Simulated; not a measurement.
Reactions of C6H12 (`CCC=CCC`).

Gas-phase electronic energies from the program, PBE0-D4/def2-TZVP geometries. CCSD(T)/CBS adds triple-zeta CCSD(T) − MP2 to the extrapolated MP2 energy (def2 sets, frozen cores). This one scheme is used for every species, atoms too. Double bonds are as drawn, so ΔE can hold a change between cis and trans. Functionals use def2-TZVPP. No spin–orbit coupling; open shells (•) take unrestricted orbitals. Spin–orbit coupling would lower the free atoms: a little for C. Bonds to Br are less sure, by a few kJ/mol each and by 10 to 20 or more in all where they break to atoms, as the def2 sets lack core-valence functions. Scalar relativity is left out up to krypton. Each species was taken in one conformer, which may not be the lowest.

```tsv
reaction	CCSD(T)/CBS(def2) (kcal/mol)
`CC/C=C/CC` → `C/C=C(/C)CC`	?
`CC/C=C/CC` + `O[SiH3]` → `CCO[SiH3]` + `C=CCC`	12.2
`CC/C=C/CC` + HBr → `CC/C=C\Br` + `CC`	4.0
`CC/C=C/CC` → `C=CC(C)(C)C`	-1.2
`CC/C=C/CC` + `[AlH3]` → `CC/C=[CH]/[AlH2]` + `CC`	?
`CC/C=C/CC` → `C/C=C\CCC`	0.6
`CC/C=C/CC` → `C=C(CC)CC`	-0.5
`CC/C=C/CC` → 6 C• + 12 H•	1744.7
`CC/C=C/CC` + `CBN` → `CCCBN` + `C=CCC`	5.5
`CC/C=C/CC` → `CC(C)=C(C)C`	?
```

Problem. Fill in the missing values. (Estimate.)

Solution. The program gave: `CC/C=C/CC` → `C/C=C(/C)CC`: -1.6 kcal/mol; `CC/C=C/CC` + `[AlH3]` → `CC/C=[CH]/[AlH2]` + `CC`: -11.1 kcal/mol; `CC/C=C/CC` → `CC(C)=C(C)C`: +0.9 kcal/mol.

Largest T1 diagnostic: 0.011, for `CBN`.

Wall times of runs on species here (2 to 18 atoms): PBE0-D4/def2-TZVPP single point (16 runs), 0.35 to 6 s each on 2 to 4 threads, plus one NVIDIA H100 GPU for 6 of the runs; PBE0-D4/def2-TZVP vibrational analysis (8 runs), 3.5 s to 2.6 min each on 2 to 4 threads. They ran on various AMD EPYC, Arm Neoverse and Intel Xeon processors (where recorded). Some hosts and some GPUs were shared, so the times are rough. The program was a development build.
